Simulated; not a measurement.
Species: the berkelium ion Bk73+. Configuration: [Ar] 3d6. All-electron calculation, scalar-relativistic Kohn-Sham, BLYP, spin-polarised, spherical densities, point nucleus; open shells are filled with parallel spins first (spin-orbit coupling, left out, can overturn this in heavy ions). Program: a radial shooting solver on a logarithmic mesh with Libxc functionals.

Normalised radial functions P(r) = r R(r), r in bohr:

| r | 2p down | 3s up | 3s down |
|---|---|---|---|
| 0.00117 | 0.0621 | 0.7578 | 0.7564 |
| 0.001475 | 0.0894 | 0.8579 | 0.8563 |
| 0.00186 | 0.1287 | 0.9604 | 0.9586 |
| 0.002346 | 0.1847 | 1.0595 | 1.0575 |
| 0.002982 | 0.2676 | 1.1486 | 1.1465 |
| 0.003761 | 0.3811 | 1.2085 | 1.2063 |
| 0.004743 | 0.5392 | 1.2244 | 1.2221 |
| 0.005981 | 0.7560 | 1.1735 | 1.1712 |
| 0.007543 | 1.0470 | 1.0295 | 1.0275 |
| 0.009513 | 1.4263 | 0.7667 | 0.7652 |
| 0.012 | 1.9017 | 0.3680 | 0.3671 |
| 0.01525 | 2.4861 | -0.1823 | -0.1822 |
| 0.01923 | 3.1042 | -0.8005 | -0.7993 |
| 0.02426 | 3.7001 | -1.3976 | -1.3952 |
| 0.03059 | 4.1575 | -1.8030 | -1.7996 |
| 0.03858 | 4.3357 | -1.8069 | -1.8029 |
| 0.04865 | 4.1163 | -1.2373 | -1.2336 |
| 0.06135 | 3.4733 | -0.0851 | -0.0830 |
| 0.07799 | 2.4933 | 1.4323 | 1.4316 |
| 0.09836 | 1.4984 | 2.6692 | 2.6665 |
| 0.124 | 0.7136 | 3.1370 | 3.1352 |
| 0.1564 | 0.2538 | 2.6768 | 2.6780 |
| 0.1973 | 0.0626 | 1.6707 | 1.6742 |
| 0.2488 | 0.0097 | 0.7348 | 0.7381 |
| 0.3138 | 0.0008 | 0.2132 | 0.2148 |
| 0.3989 | 0.0000 | 0.0348 | 0.0352 |
| 0.503 | 0.0000 | 0.0032 | 0.0033 |
| 0.6344 | 0.0000 | 0.0001 | 0.0001 |
| 0.8 | 0.0000 | 0.0000 | 0.0000 |

2p down: eigenvalue -26051 eV, 0 radial nodes, <r> = 0.0497 bohr, 90 % of the charge inside 0.0813 bohr. 3s up: eigenvalue -11544.0 eV, 2 radial nodes at r = 0.0142, 0.0622 bohr, <r> = 0.132 bohr, 90 % of the charge inside 0.193 bohr. 3s down: eigenvalue -11512.5 eV, 2 radial nodes at r = 0.0142, 0.0622 bohr, <r> = 0.132 bohr, 90 % of the charge inside 0.193 bohr.

The run behind this took 0.22 s (wall time) on one thread of Arm Neoverse N1. The host was shared with other jobs, which can slow a run.
